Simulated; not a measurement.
`CBC(C)N` and `C[CH](N)[SbH2]` differ in one atom or group.

PBE0-D4/def2-TZVP geometries, multiplicity 1. Each molecule was computed in one conformer, which needn't be the lowest.

Elements past krypton have def2 core potentials.

```csv
property,`CBC(C)N`
HOMO energy (B3LYP/def2-TZVPP) / eV,-6.51
HOMO energy (ωB97M-V/def2-TZVPP) / eV,-9.14
LUMO energy (ωB97M-V/def2-TZVPP) / eV,1.18
size of the dipole moment (B3LYP/def2-TZVPP) / D,1.23
HOMO energy (PBE0/def2-TZVPP) / eV,-6.73
size of the dipole moment (ωB97M-V/def2-TZVPP) / D,1.25
```

Q: Give the same properties after the change, and the shifts. (Estimate.)

A: Computed: 
| property | `C[CH](N)[SbH2]` | shift |
| --- | --- | --- |
| HOMO energy (B3LYP/def2-TZVPP) / eV | -6.00 | 0.51 |
| HOMO energy (ωB97M-V/def2-TZVPP) / eV | -8.29 | 0.85 |
| LUMO energy (ωB97M-V/def2-TZVPP) / eV | 1.22 | 0.04 |
| size of the dipole moment (B3LYP/def2-TZVPP) / D | 0.52 | -0.71 |
| HOMO energy (PBE0/def2-TZVPP) / eV | -6.19 | 0.54 |
| size of the dipole moment (ωB97M-V/def2-TZVPP) / D | 0.40 | -0.85 |

With PBE0 the HOMO rises by 0.54 eV and the LUMO rises by 0.35 eV, so the gap narrows by about 0.19 eV. PBE moves the HOMO by 0.23 eV and ωB97M-V by 0.85 eV. Dipoles are sizes alone; their direction can turn.

B3LYP here is the variant with VWN-RPA as its local correlation; programs differ in this.

Spin–orbit coupling is left out; it splits and shifts lone-pair levels of the heavy atoms by tenths of an eV.

Positive LUMOs are unbound, so they and the gaps depend on the basis.

Wall times of runs on species here (12 to 15 atoms): PBE0-D4/def2-TZVPP single point (2 runs), 3 to 3.4 s each; wB97M-V/def2-TZVPP single point (2 runs), 12 to 14 s each; PBE0-D4/def2-TZVP relaxation (2 runs), 25 to 53 s each. They ran on 4 threads of Arm Neoverse V1. The hosts were shared, so the times are rough. The program was a development build.
